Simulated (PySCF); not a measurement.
Species: C7H10B (charge -1).
SMILES: `C[b-]1ccccc1C`

Method: PBE0-D3(BJ)/def2-SVP geometry optimisation, gas phase in PySCF.

Take the most abundant isotopes and a rigid rotor. 

(1) Give the principal moments of inertia and the rotational constants in MHz.

(2) What kind of rotor is it?

(3) What does the inertial defect say?

(4) Where do the levels up to J = 4 lie, in MHz?

(5) Which lines would a microwave search look for?

Results:

(1) Ia = 175.24, Ib = 248.40, Ic = 417.39 u·Å²; 505379 MHz·u·Å²/I gives A = 2884, B = 2035, C = 1211 MHz.

(2) An asymmetric top. Ray's parameter κ = (2B − A − C)/(A − C) = -0.015; −1 is the prolate and +1 the oblate limit.

(3) Not planar: Δ = Ic − Ia − Ib = -6.25 u·Å². For a rigid frame Δ = −2 Σ m c², so Σ m c² = 3.13 u·Å² lies off the ab plane, practically all of it from hydrogen. The atom farthest from that plane is 0.91 Å away.

(4) Above 0(0,0):
J = 1: 1(0,1) 3245, 1(1,1) 4095, 1(1,0) 4918
J = 2: 2(0,2) 9361, 2(1,2) 9762, 2(1,1) 12233, 2(2,1) 14781, 2(2,0) 15157
J = 3: 3(0,3) 17928, 3(1,3) 18063, 3(1,2) 22884, 3(2,2) 24517, 3(2,1) 26062, 3(3,1) 31023, 3(3,0) 31144
J = 4: 4(0,4) 28843, 4(1,4) 28880, 4(1,3) 36392, 4(2,3) 37191, 4(2,2) 40770, 4(3,2) 44521, 4(3,1) 45247, 4(4,1) 52942, 4(4,0) 52974
Those of J = 1 are B + C, A + C and A + B.

(5) The dipole components (about the centre of mass, as the species is charged) are |μa| = 0.55 D, |μb| = 1.20 D, |μc| = 0.00 D. Intensities carry the squares of the components, which stand as 0.21 : 1.00 : 0.00 (a : b : c). Some lines, for components of 0.1 D or more:

```json
{"type": "b", "branch": "Q", "J(Ka,Kc)": "2(1,1) ← 2(0,2)", "MHz": "2872", "lower level (cm⁻¹)": "0.312"}
{"type": "a", "branch": "Q", "J(Ka,Kc)": "4(2,2) ← 4(2,3)", "MHz": "3579", "lower level (cm⁻¹)": "1.241"}
{"type": "b", "branch": "Q", "J(Ka,Kc)": "4(3,1) ← 4(2,2)", "MHz": "4477", "lower level (cm⁻¹)": "1.360"}
{"type": "b", "branch": "Q", "J(Ka,Kc)": "3(1,2) ← 3(0,3)", "MHz": "4956", "lower level (cm⁻¹)": "0.598"}
{"type": "a", "branch": "Q", "J(Ka,Kc)": "5(2,3) ← 5(2,4)", "MHz": "6278", "lower level (cm⁻¹)": "1.755"}
{"type": "b", "branch": "R", "J(Ka,Kc)": "2(1,2) ← 1(0,1)", "MHz": "6516", "lower level (cm⁻¹)": "0.108"}
{"type": "a", "branch": "R", "J(Ka,Kc)": "2(1,1) ← 1(1,0)", "MHz": "7314", "lower level (cm⁻¹)": "0.164"}
{"type": "b", "branch": "Q", "J(Ka,Kc)": "4(4,0) ← 4(3,1)", "MHz": "7727", "lower level (cm⁻¹)": "1.509"}
{"type": "a", "branch": "Q", "J(Ka,Kc)": "5(1,4) ← 5(1,5)", "MHz": "10147", "lower level (cm⁻¹)": "1.406"}
{"type": "b", "branch": "R", "J(Ka,Kc)": "5(3,2) ← 4(4,1)", "MHz": "10517", "lower level (cm⁻¹)": "1.766"}
{"type": "a", "branch": "R", "J(Ka,Kc)": "3(2,1) ← 2(2,0)", "MHz": "10905", "lower level (cm⁻¹)": "0.506"}
{"type": "a", "branch": "R", "J(Ka,Kc)": "4(1,3) ← 3(1,2)", "MHz": "13508", "lower level (cm⁻¹)": "0.763"}
{"type": "b", "branch": "R", "J(Ka,Kc)": "3(3,1) ← 2(2,0)", "MHz": "15866", "lower level (cm⁻¹)": "0.506"}
{"type": "a", "branch": "R", "J(Ka,Kc)": "5(3,2) ← 4(3,1)", "MHz": "18212", "lower level (cm⁻¹)": "1.509"}
{"type": "b", "branch": "R", "J(Ka,Kc)": "4(3,2) ← 3(2,1)", "MHz": "18459", "lower level (cm⁻¹)": "0.869"}
{"type": "b", "branch": "R", "J(Ka,Kc)": "5(3,3) ← 4(2,2)", "MHz": "20488", "lower level (cm⁻¹)": "1.360"}
{"type": "b", "branch": "R", "J(Ka,Kc)": "5(4,2) ← 4(3,1)", "MHz": "24741", "lower level (cm⁻¹)": "1.509"}
{"type": "b", "branch": "R", "J(Ka,Kc)": "5(2,3) ← 4(1,4)", "MHz": "29997", "lower level (cm⁻¹)": "0.963"}
```

Stationary, but not proved a minimum. Constants of a rigid frame at the computed geometry: no zero-point averaging, no centrifugal distortion. A rigid rotor knows nothing of internal rotation, which can split or shift real lines. Quadrupole hyperfine structure (11B) is left out.

The PBE0-D3(BJ)/def2-SVP geometry optimisation behind this (18 atoms in its input) needed 80 s on one thread (processor not recorded).
